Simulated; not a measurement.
H, 1 electrons, occupied as 1s1. All-electron calculation, Dirac Kohn-Sham, LB94 model potential, spin-unpolarised, spherical densities, finite nucleus; Gaussian nuclear charge, rms radius 0.8783 fm. Program: a radial shooting solver on a logarithmic mesh with Libxc functionals.

Normalised radial functions P(r) = r R(r) (large component), r in bohr:

r         1s1/2
0.07375  0.1298
0.08585  0.1492
0.09995  0.1713
0.1173   0.1976
0.1365   0.2256
0.159    0.2568
0.1851   0.2912
0.2154   0.3289
0.2528   0.3718
0.2943   0.4152
0.3426   0.4607
0.3989   0.5071
0.4643   0.5532
0.5449   0.5995
0.6344   0.6391
0.7385   0.6719
0.8597   0.6953
1.009    0.7067
1.175    0.7023
1.367    0.6812
1.592    0.6424
1.853    0.5864
2.175    0.5114
2.532    0.4290
2.947    0.3416
3.431    0.2558
3.994    0.1782
4.687    0.1112
5.457    0.0642
6.353    0.0331

1s1/2: eigenvalue -10.721 eV, 0 radial nodes, <r> = 1.61 bohr, 90 % of the charge inside 2.88 bohr.

Run time: the calculation behind this took 3.9 s (wall time) on one thread (processor not recorded).
